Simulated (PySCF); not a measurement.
Intended: C$_{4}$H$_{9}$Cl, triplet, at the geometry of the source list (a higher spin typed on purpose: for a closed-shell molecule this is an excited state), CCSD/STO-3G in PySCF.

The PySCF input:
```python
from pyscf import gto, scf, cc

mol = gto.Mole()
mol.atom = '''
    C    -0.298700    1.426100   -0.009000
    C     0.031300   -0.019500    0.334200
    C     1.359800   -0.446300   -0.273500
    C    -1.094500   -0.959000   -0.073700
    Cl    0.199500   -0.124400    2.131600
    H    -0.408100    1.530000   -1.086400
    H    -1.227600    1.729700    0.466900
    H     0.494400    2.089500    0.326700
    H     2.161000    0.207800    0.060900
    H     1.602700   -1.465700    0.015500
    H     1.298100   -0.396300   -1.358500
    H    -1.226800   -0.923800   -1.152900
    H    -2.027400   -0.667200    0.401900
    H    -0.863800   -1.980900    0.216300
'''
mol.basis = 'sto-3g'
mol.charge = 0
mol.verbose = 5
mol.build()

mf = scf.UHF(mol)
mf.kernel()

mycc = cc.CCSD(mf)
mycc.kernel()
print('E(CCSD) = %.10f' % mycc.e_tot)
```

The log (banner, timings and long lists left out):

```
PySCF version 2.14.0

[INPUT] verbose = 5
[INPUT] max_memory = 4000
[INPUT] num. atoms = 14
[INPUT] num. electrons = 50
[INPUT] charge = 0
[INPUT] spin (= nelec alpha-beta = 2S) = 0
[INPUT] symmetry False subgroup None
[INPUT] Mole.unit = angstrom
[INPUT] Symbol           X                Y                Z      unit          X                Y                Z       unit  Magmom
[...]
[INPUT] ---------------- BASIS SET ----------------
[INPUT] l, kappa, [nprim/nctr], expnt,             c_1 c_2 ...
[INPUT] C
[...]
                                13.045096         0.53532814
                                3.5305122         0.44463454
[...]
                                0.6834831         0.39951283
                                0.2222899         0.70011547
[...]
                                0.6834831         0.60768372
                                0.2222899         0.39195739
[INPUT] H
[...]
                                0.62391373        0.53532814
                                0.1688554         0.44463454
[INPUT] Cl
[...]
                                109.5358542       0.5353281423
                                29.64467686       0.4446345422
[...]
                                9.053563477       0.3995128261
                                2.944499834       0.7001154689
[...]
                                0.5940934274      0.2255954336
                                0.232524141       0.900398426
[...]
                                9.053563477       0.6076837186
                                2.944499834       0.3919573931
[...]
                                0.5940934274      0.5951670053
                                0.232524141       0.462001012

nuclear repulsion = 242.347989540722
number of shells = 26
number of NR pGTOs = 114
number of NR cGTOs = 38
basis = sto-3g
ecp = {}

******** <class 'pyscf.scf.uhf.UHF'> ********
method = UHF
initial guess = minao
damping factor = 0
level_shift factor = 0
DIIS = <class 'pyscf.scf.diis.CDIIS'>
diis_start_cycle = 1
diis_space = 8
diis_damp = 0
SCF conv_tol = 1e-09
SCF conv_tol_grad = None
SCF max_cycles = 50
direct_scf = True
direct_scf_tol = 1e-13
number electrons alpha = 25  beta = 25
Set gradient conv threshold to 3.16228e-05
E1 = -1300.9628544330735  E2 = 450.21511547263657  Ecoul = 501.213901342879  Exc = -50.99878587024244
init E= -608.399749419715
cond(S) = 12.77181182152705
  alpha mo_energy =
[-1.04162849e+02 -1.14614825e+01 -1.14377203e+01 -1.14367944e+01
[...]
   -0.46698494   -0.4669628    -0.42160635   -0.3631011    -0.3630985
    0.3612631     0.59461015    0.59464825    0.63226417    0.69763519
    0.6976773     0.70518412    0.73621766    0.74730032    0.74734084
    0.75699526    0.77722357    0.77725337]
  beta  mo_energy =
[-103.65209568  -11.13051389  -11.05906128  -11.05905688  -11.05893973
  -10.33943319   -7.78337927   -7.77802359   -7.77802357   -1.11422051
   -0.95698751   -0.92276005   -0.92275253   -0.7168574    -0.60229832
   -0.59691538   -0.59690699   -0.53739301   -0.53738124   -0.50682381
   -0.46698495   -0.46696282   -0.42160634   -0.36310114   -0.36309854
    0.3612632     0.59461013    0.59464823    0.63226419    0.69763518
    0.69767728    0.70518412    0.73621763    0.74730031    0.74734082
    0.75699536    0.77722355    0.77725335]
multiplicity <S^2> = 1.4814816e-12  2S+1 = 1
E1 = -1320.1716148121145  E2 = 468.35423099802205  Ecoul = 519.977342034286  Exc = -51.62311103626399
Extra cycle  E= -609.46939427337  delta_E=    0  |g|= 3.22e-07  |ddm|= 1.17e-06
converged SCF energy = -609.46939427337  <S^2> = 1.4814816e-12  2S+1 = 1

******** <class 'pyscf.cc.uccsd.UCCSD'> ********
CC2 = 0
CCSD nocc = (np.int64(25), np.int64(25)), nmo = (38, 38)
max_cycle = 50
direct = 0
conv_tol = 1e-07
conv_tol_normt = 1e-06
diis_space = 6
diis_start_cycle = 0
diis_start_energy_diff = 1e+09
Init t2, MP2 energy = -0.217408377430874
Init E_corr(UCCSD) = -0.217408377430967
cycle = 1  E_corr(UCCSD) = -0.263209731533118  dE = -0.0458013541  norm(t1,t2) = 0.0787282
cycle = 2  E_corr(UCCSD) = -0.277460022528877  dE = -0.014250291  norm(t1,t2) = 0.029618
cycle = 3  E_corr(UCCSD) = -0.286064083335074  dE = -0.00860406081  norm(t1,t2) = 0.0127206
cycle = 4  E_corr(UCCSD) = -0.28610021651745  dE = -3.61331824e-05  norm(t1,t2) = 0.00167222
cycle = 5  E_corr(UCCSD) = -0.286092843781217  dE = 7.37273623e-06  norm(t1,t2) = 0.000421581
cycle = 6  E_corr(UCCSD) = -0.286101074096998  dE = -8.23031578e-06  norm(t1,t2) = 0.000100739
cycle = 7  E_corr(UCCSD) = -0.286101235081448  dE = -1.6098445e-07  norm(t1,t2) = 2.78329e-05
cycle = 8  E_corr(UCCSD) = -0.286101232351165  dE = 2.73028283e-09  norm(t1,t2) = 1.0096e-05
cycle = 9  E_corr(UCCSD) = -0.286101108492788  dE = 1.23858377e-07  norm(t1,t2) = 2.81484e-06
cycle = 10  E_corr(UCCSD) = -0.286101073587747  dE = 3.49050415e-08  norm(t1,t2) = 5.4486e-07
UCCSD converged
E(UCCSD) = -609.7554953469581  E_corr = -0.2861010735877466
E(CCSD) = -609.7554953470
```

Q: Diagnose this run.

A: spin was left out for an open shell. The run ends without an error, but with the wrong result: -609.75550 Eh against -609.43665 Eh for the correct input (-200.1 kcal/mol). Signs: electrons (alpha, beta) 25, 25 in place of 26, 24; <S^2> 0.00 in place of 2.01. Mend: spin=2.
```diff
 mol.charge = 0
+mol.spin = 2
 mol.build()
```
